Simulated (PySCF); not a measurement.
## Finite-field polarisability of Ta(2+) (tantalum, charge +2)

[Xe] 4f14 5d3, high-spin 4F determinant. All numbers are calculated (PySCF 2.14, the spin-free X2C one-electron Hamiltonian (Gaussian nucleus), in x2c-TZVPPall with one added diffuse shell each of s, p, d, f type (12s8p8d4f1g, 113 functions)). Frozen: [Xe] 4f14. Energy changes in a uniform field (μhartree):

| axis | F (au) | HF | MP2 | CCSD | CCSD(T) |
| --- | --- | --- | --- | --- | --- |
| x | 0.0038 | -97.929 | -99.405 | -100.653 | -100.720 |
| x | 0.0076 | -391.786 | -397.691 | -402.683 | -402.949 |
| y | 0.0038 | -97.929 | -99.405 | -100.653 | -100.720 |
| y | 0.0076 | -391.786 | -397.691 | -402.683 | -402.949 |
| z | 0.0038 | -97.929 | -99.405 | -100.653 | -100.720 |
| z | 0.0076 | -391.786 | -397.691 | -402.683 | -402.949 |

(1) Derive α along x at CCSD(T) from the two fields.

(2) And the mean polarisability at each level?

Spin-orbit coupling, absent here, splits the open shell strongly.

Results:

(1) With ΔE = −αF²/2 − γF⁴/24, α = −(16 ΔE(F) − ΔE(2F))/(6F²) = 13.95 bohr³.

(2) HF 13.56, MP2 13.77, CCSD 13.94, CCSD(T) 13.95 bohr³.
